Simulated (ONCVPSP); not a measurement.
**Te (Z = 52): ONCV pseudisation with LDA (Perdew-Wang 92), scalar-relativistic reference atom.**

ONCVPSP 4.0.1 was run on this input:

```
# ATOM AND REFERENCE CONFIGURATION
# atsym  z   nc   nv     iexc    psfile
  Te 52.00    6    5  -001012      upf
#
#   n    l    f
    1    0    2.00
    2    0    2.00
    2    1    6.00
    3    0    2.00
    3    1    6.00
    3    2   10.00
    4    0    2.00
    4    1    6.00
    4    2   10.00
    5    0    2.00
    5    1    4.00
#
# PSEUDOPOTENTIAL AND OPTIMIZATION
# lmax
    2
#
#   l,   rc,      ep,       ncon, nbas, qcut
    0    1.35    0.00    5    7   11.70
    1    1.50    0.00    3    6   11.70
    2    1.25    0.00    4    8   11.50
#
# LOCAL POTENTIAL
# lloc, lpopt,  rc(5),   dvloc0
    4    5    0.80   -1.00
#
# VANDERBILT-KLEINMAN-BYLANDER PROJECTORs
# l, nproj, debl
    0    3    3.80
    1    2    3.50
    2    3    1.10
#
# MODEL CORE CHARGE
# icmod, fcfact, rcfact
    1    0.45    0.00
#
# LOG DERIVATIVE ANALYSIS
# epsh1, epsh2, depsh
   -8.00    5.00    0.04
#
# OUTPUT GRID
# rlmax, drl
    6.00    0.01
#
# TEST CONFIGURATIONS
# ncnf
    4
# nvcnf
#   n    l    f
    5
    4    0    2.00
    4    1    6.00
    4    2   10.00
    5    0    2.00
    5    1    3.00
#
    5
    4    0    2.00
    4    1    6.00
    4    2   10.00
    5    0    2.00
    5    1    2.00
#
    5
    4    0    2.00
    4    1    6.00
    4    2   10.00
    5    0    2.00
    5    1    1.00
#
    5
    4    0    2.00
    4    1    6.00
    4    2   10.00
    5    0    0.00
    5    1    6.00
#
```

Command:

```bash
oncvpsp.x < Te.dat > Te.out
```

The program printed (shortened: citation, most of the input echo, consistency checks and plot data are left out):

```
ONCVPSP  (Optimized Norm-Conservinng Vanderbilt PSeudopotential)
scalar-relativistic version 4.0.1

#   n    l    f        energy (Ha)
    1    0    2.00    -1.1610376E+03
    2    0    2.00    -1.7808037E+02
    2    1    6.00    -1.5995325E+02
    3    0    2.00    -3.5419676E+01
    3    1    6.00    -2.9526763E+01
    3    2   10.00    -2.0590506E+01
    4    0    2.00    -6.0267154E+00
    4    1    6.00    -4.1966587E+00
    4    2   10.00    -1.5324685E+00
    5    0    2.00    -5.6438189E-01
    5    1    4.00    -2.2457914E-01

Reference configufation results
  iterations    25
  all-electron total energy (Ha)   -6.78884863D+03

Begin loop to  construct optimized pseudo wave functions
and semi-local pseudopoentials for all angular momenta

   Wellstate for l =  0  n =  7
     eigenvalue =   3.2356
     asymptotic potential =   3.7356
     half-point radius =  3.0845

Calculating optimized projector #   1

 for l=   0

    Fraction of norm inside rc  0.975675
    Optimizing pswf for qcut=  11.71 a_B^-1,  ecut=  68.56 Ha
    Residual kinetic energy error=  4.91D-07 Ha

    Energy error per electron        Cutoff
         Ha          eV             Ha
         0.01000     0.27211       39.17
         0.00100     0.02721       48.53
         0.00010     0.00272       55.82
         0.00001     0.00027       61.56

Calculating optimized projector #   2

 for l=   0

    Fraction of norm inside rc  0.127280
    Optimizing pswf for qcut=  11.71 a_B^-1,  ecut=  68.56 Ha
    Residual kinetic energy error=  5.40D-07 Ha

    Energy error per electron        Cutoff
         Ha          eV             Ha
         0.01000     0.27211       34.60
         0.00100     0.02721       46.05
         0.00010     0.00272       54.70
         0.00001     0.00027       61.45

Calculating optimized projector #   3

 for l=   0

    Fraction of norm inside rc  0.073909
    Optimizing pswf for qcut=  11.71 a_B^-1,  ecut=  68.56 Ha
    Residual kinetic energy error=  2.99D-06 Ha

    Energy error per electron        Cutoff
         Ha          eV             Ha
         0.01000     0.27211       35.75
         0.00100     0.02721       47.71
         0.00010     0.00272       57.01
         0.00001     0.00027       64.68

Calculating optimized projector #   1

 for l=   1

    Fraction of norm inside rc  0.976328
    Optimizing pswf for qcut=  11.69 a_B^-1,  ecut=  68.38 Ha
    Residual kinetic energy error=  9.57D-09 Ha

    Energy error per electron        Cutoff
         Ha          eV             Ha
         0.01000     0.27211       22.85
         0.00100     0.02721       28.58
         0.00010     0.00272       33.32
         0.00001     0.00027       37.06

Calculating optimized projector #   2

 for l=   1

    Fraction of norm inside rc  0.086160
    Optimizing pswf for qcut=  11.69 a_B^-1,  ecut=  68.38 Ha
    Residual kinetic energy error=  1.05D-09 Ha

    Energy error per electron        Cutoff
         Ha          eV             Ha
         0.01000     0.27211       17.81
         0.00100     0.02721       23.47
         0.00010     0.00272       28.17
         0.00001     0.00027       42.14

WARNING wellstate: negative energy specified for n= 5 l=  2
WARNING scattering state with energy  0.25000000
WARNING will be used for the first projector

   Wellstate for l =  2  n =  5
     eigenvalue =   0.2500
     asymptotic potential =   0.7500
     half-point radius =  5.3243

   Wellstate for l =  2  n =  6
     eigenvalue =   1.3500
     asymptotic potential =   1.8500
     half-point radius =  4.1618

Calculating optimized projector #   1

 for l=   2

    Fraction of norm inside rc  0.792339
    Optimizing pswf for qcut=  11.49 a_B^-1,  ecut=  65.99 Ha
    Residual kinetic energy error=  3.62D-06 Ha

    Energy error per electron        Cutoff
         Ha          eV             Ha
         0.01000     0.27211       40.29
         0.00100     0.02721       49.59
         0.00010     0.00272       56.86
         0.00001     0.00027       63.18

Calculating optimized projector #   2

 for l=   2

    Fraction of norm inside rc  0.032471
    Optimizing pswf for qcut=  11.49 a_B^-1,  ecut=  65.99 Ha
    Residual kinetic energy error=  5.47D-07 Ha

    Energy error per electron        Cutoff
         Ha          eV             Ha
         0.01000     0.27211       29.02
         0.00100     0.02721       40.76
         0.00010     0.00272       50.47
         0.00001     0.00027       58.09

Calculating optimized projector #   3

 for l=   2

    Fraction of norm inside rc  0.042408
    Optimizing pswf for qcut=  11.49 a_B^-1,  ecut=  65.99 Ha
    Residual kinetic energy error=  1.56D-06 Ha

    Energy error per electron        Cutoff
         Ha          eV             Ha
         0.01000     0.27211       32.78
         0.00100     0.02721       44.19
         0.00010     0.00272       53.56
         0.00001     0.00027       61.01

Construct Vanderbilt / Kleinmman-Bylander projectors

B matrix Hermiticity error, ll=   0
   1   2    1.2807E-03
   1   3    1.5617E-03
   2   3   -3.0440E-04

  Orthonormal projector coefficients  3.9850E+01  8.2253E+00  8.9222E-01

B matrix Hermiticity error, ll=   1
   1   2    6.4344E-04

  Orthonormal projector coefficients  1.6410E+01  2.2364E+00

B matrix Hermiticity error, ll=   2
   1   2    2.0060E-04
   1   3   -3.9660E-04
   2   3    3.9997E-05

  Orthonormal projector coefficients  1.0331E+01  2.6576E+00  1.0708E+00

Model core correction analysis
  based on d2Exc/dn_idn_j

d2excae - all-electron derivatives

   -3.374497D-02   -3.139490D-02   -2.531156D-02   -3.039288D-03
   -1.691680D-03
   -3.139496D-02   -3.000284D-02   -2.515399D-02   -3.261566D-03
   -1.683682D-03
   -2.531168D-02   -2.515406D-02   -2.307394D-02   -3.932931D-03
   -1.754742D-03
   -3.039312D-03   -3.261578D-03   -3.932947D-03   -2.368624D-03
   -9.533454D-04
   -1.691701D-03   -1.683697D-03   -1.754758D-03   -9.533586D-04
   -4.063477D-04

d2excps - pseudofunction derivatives with no core correction

   -4.062805D-02   -3.762553D-02   -2.932214D-02   -3.940306D-03
   -2.210673D-03
   -3.762566D-02   -3.534919D-02   -2.844627D-02   -4.151993D-03
   -2.181206D-03
   -2.932235D-02   -2.844638D-02   -2.584744D-02   -4.339762D-03
   -1.978942D-03
   -3.940373D-03   -4.152038D-03   -4.339784D-03   -2.487953D-03
   -1.027637D-03
   -2.210720D-03   -2.181240D-03   -1.978962D-03   -1.027650D-03
   -4.503431D-04

rms 2nd derivative error    2.965440E-03

Polynomial model core charge

d2excps - pseudofunction derivatives with core correction

   -3.315799D-02   -3.087255D-02   -2.598762D-02   -2.999305D-03
   -1.639649D-03
   -3.087261D-02   -2.921684D-02   -2.545206D-02   -3.296022D-03
   -1.660214D-03
   -2.598770D-02   -2.545208D-02   -2.420737D-02   -3.942709D-03
   -1.738141D-03
   -2.999323D-03   -3.296032D-03   -3.942726D-03   -2.364519D-03
   -9.528702D-04
   -1.639666D-03   -1.660227D-03   -1.738158D-03   -9.528834D-04
   -4.048706D-04

rms 2nd derivative error    3.948282E-04

Pseudoatom total energy -268.894779

Diagnostic tests using Vanderbilt-Kleinman-Bylander pseudopotentials
  1 or more projectors used as specified by nproj input data

   l    rcore       rmatch      e in        delta e   norm test  slope test

   0   1.3557027   1.3968647  -6.0267154   0.0000178   1.0003576   1.0003258
   0   1.3557027   1.3968647  -0.5643819   0.0000105   1.0000674   1.0000531
   0   1.3557027   1.3968647   3.2356181   0.0000923   1.0004529   1.0004529

   1   1.5008252   1.5463935  -4.1966587   0.0000052   1.0002720   1.0002567
   1   1.5008252   1.5463935  -0.2245791   0.0000103   1.0000561   1.0000378

   2   1.2542690   1.2923514  -1.5324685   0.0000144   1.0002109   1.0002573
   2   1.2542690   1.2923514   0.2500000   0.0000572   1.0004306   1.0004306
   2   1.2542690   1.2923514   1.3500000   0.0000999   1.0004996   1.0004996

 Testing for bound ghosts
   n   l    E NL Schr. Eq   E Basis Diag.   E Cutoff

   1   0       -6.026698       -6.026695    144.35
   2   0       -0.564371       -0.534343    144.35

   2   1       -4.196654       -4.196634     69.89
   3   1       -0.224569       -0.172364     69.89

   3   2       -1.532454       -1.532177    282.16

 Testing for highly-localized positive-energy ghosts
       l    <radius>/rc     E Basis Diag.   E Cutoff

       0        0.156218       17.453814    144.35  WARNING - GHOST(+)

Test configuration 0

   n   l     f        eae           eps        diff
   1   0  2.0000-1161.03756277
   2   0  2.0000 -178.08037314
   2   1  6.0000 -159.95325207
   3   0  2.0000  -35.41967579
   3   1  6.0000  -29.52676293
   3   2 10.0000  -20.59050611
   4   0  2.0000   -6.02671542   -6.02669761    1.78D-05
   4   1  6.0000   -4.19665867   -4.19665351    5.17D-06
   4   2 10.0000   -1.53246850   -1.53245410    1.44D-05
   5   0  2.0000   -0.56438189   -0.56437139    1.05D-05
   5   1  4.0000   -0.22457914   -0.22456886    1.03D-05

    Total energies and differences
      AE_ref= -6.78884863D+03  AE_tst= -6.78884863D+03  dif=  0.00D+00
      PS_ref= -2.68894779D+02  PS_tst= -2.68894779D+02  dif=  0.00D+00
      PSP excitation error=  0.00D+00

Test configuration 1

   n   l     f        eae           eps        diff
   1   0  2.0000-1161.37528791
   2   0  2.0000 -178.41636732
   2   1  6.0000 -160.28946660
   3   0  2.0000  -35.75500096
   3   1  6.0000  -29.86210869
   3   2 10.0000  -20.92583280
   4   0  2.0000   -6.36065536   -6.36077700   -1.22D-04
   4   1  6.0000   -4.53038053   -4.53051174   -1.31D-04
   4   2 10.0000   -1.86502905   -1.86501281    1.62D-05
   5   0  2.0000   -0.87217032   -0.87216351    6.81D-06
   5   1  3.0000   -0.51048183   -0.51047317    8.67D-06

    Total energies and differences
      AE_ref= -6.78884863D+03  AE_tst= -6.78848445D+03  dif=  3.64D-01
      PS_ref= -2.68894779D+02  PS_tst= -2.68530515D+02  dif=  3.64D-01
      PSP excitation error= -8.53D-05

Test configuration 2

   n   l     f        eae           eps        diff
   1   0  2.0000-1161.76547374
   2   0  2.0000 -178.80329704
   2   1  6.0000 -160.67679536
   3   0  2.0000  -36.14057759
   3   1  6.0000  -30.24772134
   3   2 10.0000  -21.31142808
   4   0  2.0000   -6.74328311   -6.74367582   -3.93D-04
   4   1  6.0000   -4.91253189   -4.91293403   -4.02D-04
   4   2 10.0000   -2.24495376   -2.24493946    1.43D-05
   5   0  2.0000   -1.21529750   -1.21531162   -1.41D-05
   5   1  2.0000   -0.83006381   -0.83007345   -9.64D-06

    Total energies and differences
      AE_ref= -6.78884863D+03  AE_tst= -6.78781678D+03  dif=  1.03D+00
      PS_ref= -2.68894779D+02  PS_tst= -2.67862669D+02  dif=  1.03D+00
      PSP excitation error= -2.62D-04

Test configuration 3

   n   l     f        eae           eps        diff
   1   0  2.0000-1162.19984462
   2   0  2.0000 -179.23271063
   2   1  6.0000 -161.10680634
   3   0  2.0000  -36.56783323
   3   1  6.0000  -30.67503008
   3   2 10.0000  -21.73872791
   4   0  2.0000   -7.16574582   -7.16656943   -8.24D-04
   4   1  6.0000   -5.33420822   -5.33504609   -8.38D-04
   4   2 10.0000   -2.66321378   -2.66321636   -2.58D-06
   5   0  2.0000   -1.58529769   -1.58536325   -6.56D-05
   5   1  1.0000   -1.17541939   -1.17547849   -5.91D-05

    Total energies and differences
      AE_ref= -6.78884863D+03  AE_tst= -6.78681619D+03  dif=  2.03D+00
      PS_ref= -2.68894779D+02  PS_tst= -2.66861781D+02  dif=  2.03D+00
      PSP excitation error= -5.60D-04

Test configuration 4

   n   l     f        eae           eps        diff
   1   0  2.0000-1161.13943858
   2   0  2.0000 -178.18115780
   2   1  6.0000 -160.05354485
   3   0  2.0000  -35.52195914
   3   1  6.0000  -29.62893608
   3   2 10.0000  -20.69256212
   4   0  2.0000   -6.12721937   -6.12709116    1.28D-04
   4   1  6.0000   -4.29634540   -4.29625369    9.17D-05
   4   2 10.0000   -1.62827383   -1.62817581    9.80D-05
   5   1  6.0000   -0.26324061   -0.26323039    1.02D-05

    Total energies and differences
      AE_ref= -6.78884863D+03  AE_tst= -6.78815328D+03  dif=  6.95D-01
      PS_ref= -2.68894779D+02  PS_tst= -2.68199400D+02  dif=  6.95D-01
      PSP excitation error= -3.30D-05
```

The run took about 4.8 s on one core of a shared server CPU.
